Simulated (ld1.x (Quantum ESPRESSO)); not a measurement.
## Configuration tests for Fe (TM)

ld1.x (Quantum ESPRESSO) 7.5 input, shortened:

```
&input
   title='Fe', zed=26., rel=1, dft='PZ', iswitch=3,
   config='[Ar] 3d6 4s2 4p0'
 /
 &inputp
   pseudotype=2, tm=.true., lloc=-2, rcloc=0.95,
   nlcc=.true.
 /
3
3S  1  0   2.00   0.00  0.90  0.90  0.0
3P  2  1   6.00   0.00  0.75  0.75  0.0
3D  3  2   6.00   0.00  1.20  1.20  0.0
 &test
   configts(1)='3s2 3p6 3d6 4s2 4p0'
 /
```

Occupied shells without a wave of their own: 4s. They enter only through the test configuration that unscreens the potential, and ld1.x also counts them in the model core charge.

Energies are relative to the spin-unpolarised reference configuration 3s2 3p6 3d6 4s2 4p0; without spin polarisation the order of configurations can differ from experiment. Spin-polarised rows fill each open shell by Hund’s rule, majority spin first.

ld1.x takes every shell without a wave as core, so the model core holds the 4s electrons as well and exchange and correlation see them twice. This cancels in the reference configuration, but the file is broken for other ones, and its errors say nothing about a proper core correction.

```json
{"valence configuration": "3s2 3p6 3d6 4s1 4p0", "charge": "+1", "ΔE all-electron (eV)": "8.981", "error AE − PS (meV)": "-137"}
{"valence configuration": "3s2 3p6 3d6 4s0 4p0", "charge": "+2", "ΔE all-electron (eV)": "25.473", "error AE − PS (meV)": "-694"}
{"valence configuration": "3s2 3p6 3d5 4s0 4p0", "charge": "+3", "ΔE all-electron (eV)": "60.002", "error AE − PS (meV)": "-1069"}
{"valence configuration": "3s2 3p6 3d5 4s2 4p1", "charge": "0", "ΔE all-electron (eV)": "8.862", "error AE − PS (meV)": "-15"}
{"valence configuration": "3s2 3p6 3d6 4s1.5 4p0", "charge": "+0.5", "ΔE all-electron (eV)": "3.596", "error AE − PS (meV)": "-31"}
{"valence configuration": "3s2 3p6 3d6.5 4s1.5 4p0", "charge": "0", "ΔE all-electron (eV)": "-0.749", "error AE − PS (meV)": "-4.1"}
{"valence configuration": "3s2 3p6 3d4 4s0 4p0", "charge": "+4", "ΔE all-electron (eV)": "113.380", "error AE − PS (meV)": "-1364"}
{"valence configuration": "3s2 3p6 3d6 4s2 4p0 (spin-polarised)", "charge": "0", "ΔE all-electron (eV)": "-3.389", "error AE − PS (meV)": "+95"}
{"valence configuration": "3s2 3p6 3d6 4s1 4p0 (spin-polarised)", "charge": "+1", "ΔE all-electron (eV)": "4.814", "error AE − PS (meV)": "-214"}
```

Levels in the configuration 3s2 3p6 3d5 4s0 4p0:

| level | all-electron (eV) | pseudo (eV) |
| --- | --- | --- |
| 3s | -130.709 | -131.050 |
| 3p | -96.897 | -97.234 |
| 3d | -43.512 | -43.859 |

Timing: the calculation behind this took 2.1 s of wall time on one thread (processor not recorded).
